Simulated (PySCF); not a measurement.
Calculation: PBE-D3(BJ)/def2-TZVP run with PySCF 2.14.0. All species are isolated molecules in the gas phase. 

Reference species (SMILES): `CC#C[SiH3]` (neutral, multiplicity 1).

The HOMO is -6.51 eV and the HOMO–LUMO gap comes out as 5.74 eV. The S1 oscillator strength comes out as 0.000.

After one change: the HOMO increases by 0.12 eV; the HOMO–LUMO gap drops by 0.59 eV; the S1 oscillator strength hardly moves.

Q: What was changed between the two runs? The new species is one of these.
A. `C=C=C[SiH3]`
B. `C=[Si]1CC1`
C. `C=C1C[SiH2]1`
D. `C1=[SiH]CC1`

A: A, `C=C=C[SiH3]`
